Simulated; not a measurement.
```xyz
8

F    -0.1074   -0.3999    1.8359
B    -0.5182    0.7352    1.2942
S    -0.3255    1.0644   -0.4562
C     0.4254   -0.4696   -1.0490
F    -0.5272   -1.3873   -1.4004
H    -1.0161    1.5747    1.9810
H     1.0121   -0.2192   -1.9341
H     1.0569   -0.8981   -0.2714
```

Total charge 0; spin multiplicity 1.

Question: List the ωB97M-V/def2-TZVPP orbital energies in eV. (Estimate.)

Answer: the program gave: Occupied: -2427.26, -678.28, -677.73, -284.66, -221.27, -189.96, -164.38, -164.27, -164.23, -37.12, -36.78, -25.08, -21.45, -18.54, -17.42, -17.12, -16.50, -16.04, -15.96, -14.42, -13.07, -11.98, -11.46, -10.53. Lowest empty: 1.15, 2.04, 2.89, 3.53, 3.77, 3.95, 4.49, 4.73.

Wall time of a run on this molecule: wB97M-V/def2-TZVPP single point, 15 s. It ran on 2 threads of Arm Neoverse V1. Shared host; development build.
